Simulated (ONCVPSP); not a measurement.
# Before and after: ONCV potential for protactinium (Pa)

ONCVPSP 4.0.1 input, shortened (lines: element, Z, core and valence counts, functional; n l f; lmax; l rc ep ncon nbas qcut; lloc lpopt rc5 dvloc0; l nproj debl; icmod fcfact rcfact), revPBE, scalar-relativistic:

```
  Pa 91.00   13    4  -102130      upf
    1    0    2.00
    2    0    2.00
    2    1    6.00
    3    0    2.00
    3    1    6.00
    3    2   10.00
    4    0    2.00
    4    1    6.00
    4    2   10.00
    4    3   14.00
    5    0    2.00
    5    1    6.00
    5    2   10.00
    5    3    2.00
    6    0    2.00
    6    1    6.00
    6    2    1.00
    3
    0    2.20    0.00    4    8    5.20
    1    2.20    0.00    4    9    3.60
    2    2.45    0.00    3    6    3.50
    3    1.70    0.00    4    9   11.10
    4    5    1.45    6.00
    0    2    2.90
    1    1    2.60
    2    1    3.10
    3    2    0.90
    0    0.00    0.00
```

In the s channel the program set the typed energies aside and used -2.149, 0.050 Ha.

All-electron outer shells of the reference configuration (revPBE, scalar-relativistic, ld1.x):

```tsv
shell	level (eV)	outermost node (bohr)	outermost maximum (bohr)
6s	-58.47	0.80	1.39
6p	-35.15	0.91	1.65
5f	-15.02	0.45	1.11
6d	-13.91	1.10	2.31
```

Change: s: qcut 3.2.

Cutoffs: the cutoffs (Ha) at which the residual kinetic energy of the hardest occupied pseudo-wave falls to 1 and 0.1 mHa per electron; they do not see the model core or the augmentation charge, which bear on the density cutoff. Errors are all-electron minus pseudo energies relative to the spin-unpolarised reference configuration.

**Question.** How do hardness, ghosts and transferability respond?

**Answer.** The potential gets neither clearly harder nor softer (42 Ha and 53 Ha → 42 Ha and 53 Ha); the f channel sets the loose cutoff, while the largest relative change is in s, which becomes harder; of the 4 tests that both files solve, the error grows in 3 and shrinks in 0 by more than 15 % and 0.3 meV (median size 10.6 → 12.5 meV); neither file shows a bound ghost.

```tsv
quantity	base	changed
cutoff, loose	42 Ha	42 Ha
cutoff, tight	53 Ha	53 Ha
loose cutoff by channel	s 10 Ha, p 14 Ha, d 4.5 Ha, f 42 Ha	s 29 Ha, p 14 Ha, d 4.5 Ha, f 42 Ha
bound ghosts	none	none
GHOST(+) flags under 300 eV	s at 65.6 eV	s at 47.3 eV
error for 5f2 6s2 6p6 6d1 7s2, meV [ΔE -18.21 eV]	+11	+14
error for 5f2 6s2 6p6 6d1 7s1, meV [ΔE -11.69 eV]	+6.4	+8.4
error for 5f2 6s2 6p6 6d0, meV [ΔE 17.80 eV]	-11	-11
error for 5f2 6s2 6p6 6d1.5 7s1.5, meV [ΔE -17.30 eV]	+11	+15
s: phases at 2.23 bohr within 0.05 rad from the reference energy up to (Ha; the scan ends near 5)	2.3	1.3
p: phases at 2.23 bohr within 0.05 rad from the reference energy up to (Ha; the scan ends near 5)	-0.2	-0.2
d: phases at 2.49 bohr within 0.05 rad from the reference energy up to (Ha; the scan ends near 5)	n/a	n/a
f: phases at 1.73 bohr within 0.05 rad from the reference energy up to (Ha; the scan ends near 5)	to the end of the scan	to the end of the scan
```

Time and hardware: of two timed runs behind this, the shorter took 5.9 s of wall time and the longer 6.1 s, on one thread (processor not recorded).
